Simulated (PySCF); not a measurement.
Work out the structure from these simulated measurements.

Elements present: C, Ge, H, O and Si. Monoisotopic mass: 180.0026 u.

- 13C NMR: chemical shifts (computed TMS as zero) by class: 1.2 (3 C), -0.1 (1 C) ppm [GIAO B3LYP/pcSseg-1 (pcSseg-2 on Ge)]
- Dipole: 0.63 D [B3LYP/def2-SVPD]
- Triplet: lowest triplet excitation (Tamm–Dancoff): 6.52 eV [TDA B3LYP/def2-SVPD]
- XPS: Si2p3/2 106.2, C1s 289.7 (×3), C1s 290.3, O1s 536.6, Si1s 1846.1 eV [ΔSCF SCAN, pcX-2 on the ionised atom, pcseg-1 elsewhere, spin-free X2C, 2p3/2 from a spin–orbit splitting computed afterwards within the 2p shell]
- Rotational structure: rotational constants A, B, C: 2.559, 0.718, 0.691 GHz [PBE0-D3(BJ)/def2-SVP]
- Polarisability: 109.2 au [B3LYP/def2-SVPD]
- 1H NMR: chemical shifts (computed TMS as zero) by class: 5.22 (2 H), 0.57 (3 H), 0.06 (9 H) ppm [GIAO B3LYP/pcSseg-1 (pcSseg-2 on Ge)]

Gas-phase values; electronic properties from PySCF, density fitting. Levels stand in brackets. NMR shifts are as computed; neighbouring signals can stand in another order in a measured spectrum. Isolated species at its PBE0-D3(BJ)/def2-SVP geometry (one conformer only). The calculation (core ionisation apart) is non-relativistic and has no spin–orbit coupling, an omission that weighs most on germanium. NMR classes are plain means over equivalent atoms (diastereotopic ones count apart unless rotation or inversion swaps them), as if these changed places fast.

Task: Which formula fits the mass and the elements?

Result: C4H14GeOSi (calculated 180.0026). No other formula that holds each of these elements comes within 0.0003 u with a fitting electron parity and a possible valence count.

Task: Propose a structure and show how it fits.

Result: 4 carbons fall into 2 classes; from least to most shielded: carbon bonded to Si and 3 H (1.2 ppm, 3 C), carbon bonded to Ge and 3 H (-0.1 ppm). Hydrogen classes from least to most shielded: 2 H on a germanium bonded to C, O and 2 H (5.22 ppm), 3 H on a carbon bonded to Ge and 3 H (0.57 ppm, a mean of values up to 0.6 ppm apart in this geometry), 9 H on 3 like atoms (carbon bonded to Si and 3 H) (0.06 ppm). The core levels belong to: Si2p3/2 106.2 eV, silicon bonded to 3 C and O; C1s 289.7 eV, carbon bonded to Si and 3 H; C1s 290.3 eV, carbon bonded to Ge and 3 H; O1s 536.6 eV, oxygen bonded to Ge and Si; Si1s 1846.1 eV, silicon bonded to 3 C and O. One atom of each topological class was ionised and stands for its class. No core level of Ge was computed. The optimised geometry has point group C1 and is an asymmetric top. Structure: GeH2Me(OSiMe3), `C[Si](C)([O][GeH2][CH3])C`. Computed isomers that give other values at the same levels: `CC(C)(C)[SiH2][O][GeH3]` (core binding energies: Si2p3/2 106.6, C1s 290.0, C1s 290.4 (×3), O1s 537.1, Si1s 1846.5 eV). The assignments are read from this structure; whether some other isomer fits the data as well wasn't checked. NMR values of atoms bound to Ge lack the spin–orbit term that these neighbours bring.

Cost: 5 timed runs behind this (inputs of 21 atoms) needed 28 s to 2.6 min of wall time each (median 63 s), on 1 to 2 threads of Intel Xeon at 2.6 GHz (where recorded). Among them: B3LYP/pcSseg-1 Ge:pcSseg-2 NMR shielding, 28 s on 2 threads; TDDFT B3LYP/def2-SVPD, 63 s on 2 threads; PBE0-D3(BJ)/def2-SVP geometry optimisation, 2.6 min on 2 threads. Each time covers all that its run computed. Some hosts were shared with other jobs, which can slow a run.
